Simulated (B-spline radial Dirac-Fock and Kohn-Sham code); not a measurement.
# Rn⁶³⁺: scattering cross sections and density moments

System: radon as Rn⁶³⁺, configuration [Ar] 3d5.

Input of the calculation (task.json; shells as n, l, electrons):

```json
{"items": [{
  "Z": 86,
  "q": 63,
  "cfg": [[1, 0, 2], [2, 0, 2], [2, 1, 6], [3, 0, 2], [3, 1, 6], [3, 2, 5]],
  "A": 222,
  "rrms": 5.6915,
  "do": ["scatter"],
  "s": [0.0, 0.05, 0.1, 0.15, 0.2, 0.25, 0.3, 0.35, 0.4, 0.45, 0.5, 0.6, 0.7, 0.8, 0.9, 1.0, 1.1, 1.2, 1.4, 1.6, 1.8, 2.0, 2.5, 3.0, 3.5, 4.0, 5.0, 6.0],
  "pz": [0, 0.1, 0.2, 0.3, 0.4, 0.5, 0.6, 0.8, 1.0, 1.2, 1.4, 1.6, 1.8, 2.0, 2.5, 3.0, 4.0, 5.0, 7.0, 10.0, 15.0, 20.0, 30.0, 40.0, 60.0, 100.0],
  "hv_scatter": [1000, 5000, 10000, 17479.3, 30000, 50000, 100000, 500000]
}]}
```

Run with: `python xray_run.py task.json out`

Level of theory: Dirac-Fock orbitals of the configuration average with a finite nucleus; a radial finite-basis atomic code.

| Quantity | Value |
| --- | --- |
| Sum of ⟨r⟩ | 2.449 bohr |
| Sum of ⟨r²⟩ | 0.3748 bohr² |
| Sum of ⟨1/r⟩ | 531.38 per bohr |
| Langevin diamagnetic susceptibility | -0.297 × 10⁻⁶ cm³/mol |
| Lamb shielding (α²/3)Σ⟨1/r⟩ | 9432 ppm |

Coherent scattering is the Thomson cross section weighted by f₀², without anomalous dispersion; incoherent scattering is Klein-Nishina weighted by S. The Lamb formula is the non-relativistic shielding expression. Electron correlation is left out. A dash stands where the photon energy is too low for the impulse approximation behind that column.

```csv
hν (keV),coherent (b),incoherent (b),incoherent per electron (b)
1,351.6,–,–
5,345.2,–,–
10,326.1,–,–
17.4793,282.4,–,–
30,201.5,–,–
50,116.0,4.901,0.213
100,45.89,6.930,0.301
500,2.974,6.141,0.267
```

Incoherent scattering overtakes coherent scattering between 100 and 500 keV.
